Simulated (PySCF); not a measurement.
Bonds: Ga1-C4 2.123 Å, Ga1-C9 2.108 Å, C4-C5 1.227 Å, C4-Ga6 2.097 Å, Ga6-C9 2.112 Å, C9-C10 1.227 Å. Ga1 carries H2, H3; C5 carries H11; Ga6 carries H7, H8; C10 carries H12.

Geometry: PBE0-D3(BJ)/def2-SVP; GIAO shifts from PySCF, gas phase, non-relativistic, averaged over equivalent atoms.

At PBE/pcSseg-1 (pcSseg-2 on Ga) (224 basis functions, 53 s wall time on 1 thread of an Arm Neoverse V1, shared host):
```csv
atoms,δ (ppm)
Ga1/Ga6,235.6
H2/H3/H7/H8,5.23
H11/H12,2.76
C5/C10,130.7
C4/C9,85.1
```

Shifts are taken against calculated references (same method and geometry level): [Ga(H2O)6]3+ for ⁷¹Ga (1747.17 ppm); ¹H (31.20 ppm), ¹³C (180.03 ppm) vs TMS.

**Question.** Estimate the result of repeating the calculation with PBE0/pcSseg-1 (pcSseg-2 on Ga).

**Answer.** 
```json
{"atoms": "Ga1/Ga6", "δ at PBE0/pcSseg-1 (pcSseg-2 on Ga)": "240.6", "change": "+5.0"}
{"atoms": "H2/H3/H7/H8", "δ at PBE0/pcSseg-1 (pcSseg-2 on Ga)": "5.00", "change": "-0.23"}
{"atoms": "H11/H12", "δ at PBE0/pcSseg-1 (pcSseg-2 on Ga)": "2.89", "change": "+0.13"}
{"atoms": "C5/C10", "δ at PBE0/pcSseg-1 (pcSseg-2 on Ga)": "136.7", "change": "+6.0"}
{"atoms": "C4/C9", "δ at PBE0/pcSseg-1 (pcSseg-2 on Ga)": "87.2", "change": "+2.1"}
```

Referencing at the same level of theory: ⁷¹Ga (1817.03 ppm) against [Ga(H2O)6]3+; ¹H (31.27 ppm), ¹³C (184.41 ppm) vs TMS.

The largest change is at C5/C10 (carbon bonded to C, H). Cost: 224 basis functions, 62 s wall time on 1 thread of an Arm Neoverse V1, shared host.

Relativistic effects, spin–orbit coupling among them, are left out; they matter for Ga and for the light atoms bonded to it.
